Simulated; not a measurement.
The numbers below are computed, except where a source is named.
Sg3+, 103 electrons, occupied as [Xe] 4f14 5d10 5f14 6s1 6p6 6d3 7p1 (not the ground configuration). Code: a radial shooting solver on a logarithmic mesh with Libxc functionals. Model: scalar-relativistic Kohn-Sham, LDA (Slater exchange, Perdew-Wang correlation), spin-unpolarised, spherical densities, finite nucleus; Fermi nuclear charge, rms radius 5.97 fm (estimated from 0.836 A^(1/3) + 0.57 fm).

Local quantities along the radius. ELF = 1/(1 + alpha^2) is the electron localisation function; alpha = (tau - tau_W)/tau_unif compares the Pauli kinetic energy density with that of the uniform gas; s = |grad rho|/(2 (3 pi^2)^(1/3) rho^(4/3)) is the reduced gradient; -r V(r) is the screened charge that the Kohn-Sham potential presents (atomic units). tau is taken from the large components.

r (bohr)	ELF	alpha	s	-r V(r)
0.000909	1.000	0.01758	0.9975	105.2
0.001252	1.000	0.02236	0.8750	105.0
0.001738	0.999	0.03021	0.7870	104.5
0.002393	0.998	0.04342	0.7343	104.0
0.003322	0.995	0.06910	0.7121	103.2
0.004575	0.985	0.1219	0.7205	102.3
0.006351	0.941	0.2499	0.7538	100.9
0.008746	0.762	0.5585	0.7787	99.25
0.01204	0.434	1.142	0.6935	97.06
0.01672	0.349	1.365	0.4286	94.19
0.02302	0.581	0.8500	0.2844	90.64
0.03196	0.751	0.5763	0.3587	86.11
0.04402	0.603	0.8111	0.4737	80.72
0.0611	0.349	1.367	0.3336	74.13
0.08415	0.594	0.8270	0.2032	66.68
0.1168	0.650	0.7344	0.3819	58.13
0.1609	0.331	1.422	0.3119	49.20
0.2215	0.635	0.7578	0.1916	40.03
0.3075	0.605	0.8087	0.4756	31.14
0.4235	0.300	1.526	0.3291	23.42
0.5879	0.652	0.7301	0.2851	16.47
0.8096	0.497	1.005	0.4797	11.13
1.124	0.447	1.111	0.5376	7.522
1.548	0.455	1.094	0.7885	5.483
2.149	0.168	2.226	1.188	4.379
2.959	0.093	3.126	1.405	3.865
4.075	0.093	3.115	2.601	3.585
5.656	0.015	8.008	8.036	3.322
7.79	0.000	74.27	39.48	3.112

On this mesh the ELF has minima near r = 0.014, 0.061, 0.16, 0.42, 0.95 bohr, which separate the shells, and maxima near 0.032 (0.75), 0.099 (0.69), 0.26 (0.71), 0.59 (0.65), 1.3 (0.49), 3.5 (0.10).

Timing: the calculation behind this needed 0.19 s of wall time on one thread of Arm Neoverse V2. The host was shared with other jobs, which can slow a run.
